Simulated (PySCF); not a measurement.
Mapped SMILES: `[CH2:1]=[C:2]([C:3]#[C:4][SiH2:5][CH3:6])[NH:7][C:8]([CH3:9])=[O:10]`; H(Xn) means a hydrogen on atom n. Ha(C1) is cis to C3; Hb(C1) is trans to C3.

[PySCF: GIAO PBE0/pcSseg-1 shieldings; GFN2-xTB structure; averaged over atoms made equivalent by symmetry, fast rotation or ring inversion; a single conformation; no solvent; no relativistic terms]

**Question.** List the cross peaks expected in HSQC, COSY and HMBC spectra.

**Answer.** 

HSQC (one-bond C–H):
```tsv
δH	δC
7.15 (Hb(C1))	116.5 (C1)
5.50 (Ha(C1))	116.5 (C1)
2.00 (H(C9))	26.6 (C9)
0.36 (H(C6))	-5.1 (C6)
```

COSY cross peaks (H two or three bonds apart, from the bond graph; peaks can be absent where the dihedral angle is near 90°):
```tsv
δH	δH
7.15 (Hb(C1))	5.50 (Ha(C1))
4.52 (H(Si5))	0.36 (H(C6))
```

HMBC (two and three bonds, from the bond graph):
```tsv
δH	δC
7.15 (Hb(C1))	129.3 (C2), 112.4 (C3)
6.02 (H(N7))	169.6 (C8), 129.3 (C2), 116.5 (C1), 112.4 (C3), 26.6 (C9)
5.50 (Ha(C1))	129.3 (C2), 112.4 (C3)
4.52 (H(Si5))	112.4 (C3), 93.7 (C4), -5.1 (C6)
2.00 (H(C9))	169.6 (C8)
0.36 (H(C6))	93.7 (C4)
```

References, each an isolated molecule treated in the same way: TMS for $^{1}$H and $^{13}$C.

OH/NH shifts are gas-phase values; hydrogen bonding in solution moves them, usually downfield. Shifts are as computed. Against solution values, carbons near 30 ppm lie about +3 ppm off and those near 130 ppm about +5 ppm. Of 1211 compounds with measured shifts, 218 miss one by over three times the rms of a fit or turn the order of signals round; such compounds aren't used in these exercises. Hydrogen bonding in solution deshields acid and N–H amide carbonyl carbons by as much as 10 ppm beyond these values.

The PBE0/pcSseg-1 NMR shielding run behind this (21 atoms in its input) took 63 s (wall time) on one thread of Arm Neoverse V2, with a peak memory of 1 GiB. The host was shared with other jobs, which can slow a run.
